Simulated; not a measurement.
All-electron atom: Rf11+ in [Rn] 5f7.

Method: Dirac Kohn-Sham, revPBE, spin-unpolarised, spherical densities, point nucleus; open shells fill j = l - 1/2 first; computed with a radial shooting solver on a logarithmic mesh with Libxc functionals.

Energy parts (Ry):
| part | energy |
|---|---|
| total | -77488.4750 |
| kinetic | 104038.8838 |
| electron-nucleus | -207169.1712 |
| Hartree | 26839.4444 |
| exchange-correlation | -1197.6319 |

Orbitals (lengths in bohr, moments of r in powers of bohr; r(90%) holds 90 % of the orbital's charge):
| orbital | occ. | eigenvalue (Ry) | <r^2> | r(90%) | <r> | <1/r> | small-component weight |
|---|---|---|---|---|---|---|---|
| 1s1/2 | 2 | -11612.54 | 0.0001798 | 0.0211 | 0.01119 | 158.3 | 1.72e-01 |
| 2s1/2 | 2 | -2290.666 | 0.002595 | 0.0738 | 0.04609 | 41.25 | 4.17e-02 |
| 2p1/2 | 2 | -2215.265 | 0.001734 | 0.0632 | 0.03659 | 40.98 | 4.18e-02 |
| 2p3/2 | 4 | -1685.396 | 0.002889 | 0.0792 | 0.04864 | 26.31 | 3.32e-02 |
| 3s1/2 | 2 | -611.5107 | 0.01696 | 0.180 | 0.1211 | 14.67 | 1.45e-02 |
| 3p1/2 | 2 | -577.7492 | 0.01505 | 0.172 | 0.1130 | 14.51 | 1.45e-02 |
| 3p3/2 | 4 | -451.7631 | 0.02106 | 0.202 | 0.1344 | 10.61 | 1.19e-02 |
| 3d3/2 | 4 | -402.0061 | 0.01555 | 0.179 | 0.1151 | 10.51 | 1.18e-02 |
| 3d5/2 | 6 | -378.6892 | 0.01710 | 0.187 | 0.1211 | 9.846 | 1.12e-02 |
| 4s1/2 | 2 | -177.9368 | 0.07686 | 0.373 | 0.2606 | 6.271 | 5.52e-03 |
| 4p1/2 | 2 | -162.3045 | 0.07559 | 0.373 | 0.2573 | 6.139 | 5.41e-03 |
| 4p3/2 | 4 | -127.4521 | 0.1006 | 0.429 | 0.2975 | 4.806 | 4.43e-03 |
| 4d3/2 | 4 | -103.8296 | 0.09694 | 0.429 | 0.2901 | 4.636 | 4.20e-03 |
| 4d5/2 | 6 | -97.81654 | 0.1043 | 0.444 | 0.3013 | 4.400 | 3.99e-03 |
| 4f5/2 | 6 | -66.73717 | 0.09221 | 0.432 | 0.2821 | 4.174 | 3.64e-03 |
| 4f7/2 | 8 | -65.02521 | 0.09553 | 0.439 | 0.2874 | 4.086 | 3.55e-03 |
| 5s1/2 | 2 | -53.70243 | 0.3049 | 0.735 | 0.5221 | 2.877 | 2.00e-03 |
| 5p1/2 | 2 | -47.10108 | 0.3216 | 0.759 | 0.5352 | 2.760 | 1.89e-03 |
| 5p3/2 | 4 | -37.57127 | 0.4226 | 0.869 | 0.6140 | 2.255 | 1.52e-03 |
| 5d3/2 | 4 | -28.06825 | 0.4868 | 0.944 | 0.6561 | 2.058 | 1.31e-03 |
| 5d5/2 | 6 | -26.62647 | 0.5226 | 0.978 | 0.6800 | 1.967 | 1.23e-03 |
| 6s1/2 | 2 | -18.83749 | 1.198 | 1.45 | 1.039 | 1.338 | 6.36e-04 |
| 6p1/2 | 2 | -16.44306 | 1.349 | 1.54 | 1.102 | 1.248 | 5.68e-04 |
| 5f5/2 | 6 | -15.55682 | 0.7329 | 1.19 | 0.7979 | 1.619 | 8.76e-04 |
| 5f7/2 | 1 | -15.26437 | 0.7579 | 1.21 | 0.8116 | 1.587 | 8.50e-04 |
| 6p3/2 | 4 | -14.09939 | 1.742 | 1.75 | 1.254 | 1.056 | 4.57e-04 |
| 6d3/2 | 0 | -10.89294 | 2.284 | 2.02 | 1.433 | 0.9133 | 3.58e-04 |
| 6d5/2 | 0 | -10.57354 | 2.422 | 2.07 | 1.476 | 0.8831 | 3.41e-04 |
| 7s1/2 | 0 | -9.26938 | 4.005 | 2.62 | 1.905 | 0.7079 | 2.43e-04 |

The highest occupied level is 6p3/2 at -191.83 eV. For comparison, the ionisation energy in NIST's Atomic Spectra Database is 225 eV (theoretical). In exact Kohn-Sham theory the highest level is minus the ionisation energy, but local and semilocal functionals leave it too shallow, through self-interaction and a potential that decays too fast; potentials with the right tail come closer. The density falls to 0.001 e/bohr^3 at r = 2.50 bohr.

Beside tabulated values, note that spin-unpolarised runs miss the spin-polarisation part of the exchange energy of open shells.

The calculation behind this took 0.29 s on one thread (processor not recorded).
